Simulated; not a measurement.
The numbers below are computed, except where a source is named.
Isoelectronic series with 3 electrons, each ion in its NIST ground configuration. Code: a radial shooting solver on a logarithmic mesh with Libxc functionals. Model: scalar-relativistic Kohn-Sham, PBE, spin-polarised, spherical densities, point nucleus; open shells are filled with parallel spins first (spin-orbit coupling, left out, can overturn this in heavy ions). Total energies (hartree) and mean radii <r> (bohr):

ion    configuration  E (hartree)    2s up  1s down    1s up
Li          [He] 2s1     -7.46301    3.790   0.5815   0.5819
K16+        [He] 2s1   -388.81188   0.3357  0.08030  0.08032
Co24+       [He] 2s1   -800.60178   0.2299  0.05575  0.05576
Br32+       [He] 2s1  -1365.39159   0.1739  0.04246  0.04246
Tc40+       [He] 2s1  -2089.84109   0.1390  0.03408  0.03408
Sb48+       [He] 2s1  -2983.05300   0.1150  0.02827  0.02827
Pr56+       [He] 2s1   -4057.2049  0.09731  0.02397  0.02397
Ho64+       [He] 2s1   -5328.5104  0.08369  0.02064  0.02064
Re72+       [He] 2s1   -6818.7158  0.07277  0.01795  0.01795
Bi80+       [He] 2s1   -8557.5156  0.06372  0.01572  0.01572
Pa88+       [He] 2s1  -10586.6667  0.05601  0.01380  0.01380
Es96+       [He] 2s1  -12967.5069  0.04927  0.01211  0.01211

Time and hardware: 12 timed runs behind this took 0.05 to 0.06 s of wall time each (median 0.05 s), on one thread (processor not recorded).
